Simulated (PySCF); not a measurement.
Species: TlI (charge 0, singlet). SMILES: [I][Tl]
Geometry from a B3LYP-D3(BJ)/def2-TZVP (unnamed code) optimisation:
```
Tl
I 1 2.8762
```

Wanted: atomisation energy, in kcal/mol. Set-up: no spin-orbit coupling; atomisation electronic, to ground-state atoms; open shells spin-unrestricted; def2 sets with scalar-relativistic core potentials past Kr. Ab initio and DFT rows: single points at B3LYP-D3(BJ) geometries (unnamed code).

```
species  coefficient  E at BP86/def2-SVP (PySCF), Eh  E at M06-2X/def2-TZVPD (PySCF), Eh
-------  -----------  ------------------------------  ----------------------------------
[I][Tl]           -1                      -470.58211                          -470.11840
I atom            +1                      -297.80355                          -297.61191
Tl atom           +1                      -172.64485                          -172.38490
```

 1 Eh = 627.5095 kcal/mol.

Q: Work the quantity out at each level.

A: 
- BP86/def2-SVP: the sum of coefficient times E is 0.13371 Eh, or 83.90 kcal/mol. Result: 83.9 kcal/mol.
- M06-2X/def2-TZVPD: the sum of coefficient times E is 0.12159 Eh, or 76.30 kcal/mol. Result: 76.3 kcal/mol.
